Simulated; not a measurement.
A geometry optimisation was started from the structure below. H8O3Si3 (intended: SMILES O[SiH](O)[Si@H](O)[SiH3]), bond Si2-Si4 stretched by 0.5 A.

```xyz
14

O     -1.6823    -1.6060     1.3839
Si    -1.6171    -0.7879    -0.1236
O     -3.0809     0.0723    -0.3745
Si     0.4833     0.9618    -0.1243
O      0.5518     1.7776    -1.6323
Si     2.3766    -0.1763     0.1924
H     -0.8542    -2.1485     1.4100
H     -1.4326    -1.7658    -1.2062
H     -3.1401     0.6964     0.3921
H      0.3094     1.9392     0.9604
H     -0.2781     2.3170    -1.6623
H      2.3100    -0.8784     1.4826
H      2.5400    -1.1565    -0.8913
H      3.5141     0.7553     0.1932
```
Charge 0, spin multiplicity 1.

What does the optimisation end at, by PBE/def2-TZVP, restricted as run?

After 28 energy evaluations the energy has fallen by 17.0 kcal/mol and the intended bonds are there. Against the start: Newly counted as bonds: Si2–Si4 (2.73 → 2.37 Å). The end point (C1): saddle of unresolved order (runs that reach this point disagree; here 52i cm⁻¹). The lowest imaginary mode moves mainly H7.
Followed downhill from there, the structure relaxes by a further 0.35 kcal/mol and now the bonds are those of the previous point (now against before: another conformation, O–Si–Si–O torsions 42/167° against 67/172°). The end point (C1): minimum.

Final geometry:
```xyz
14

O     -1.6195    -1.6055     1.2699
Si    -1.4506    -0.7457    -0.1481
O     -2.8139     0.1201    -0.5873
Si     0.3614     0.7717     0.0071
O      0.3240     1.8663    -1.2691
Si     2.4852    -0.2348     0.0442
H     -1.3762    -1.1492     2.0899
H     -1.3431    -1.7665    -1.2262
H     -3.1125     0.8058     0.0308
H      0.1857     1.4907     1.3274
H     -0.5548     2.0111    -1.6550
H      2.5664    -1.1050     1.2618
H      2.7021    -1.0873    -1.1660
H      3.5766     0.7873     0.1164
```

Bonds are judged by distance (1.2 times the sum of covalent radii, 1.32 for bridging hydrogen, 1.5 where pieces are held stiffly; atoms across a flat four-ring of two O, N, S or halogen bridges, and doubly bridged s-block atoms, are not joined).
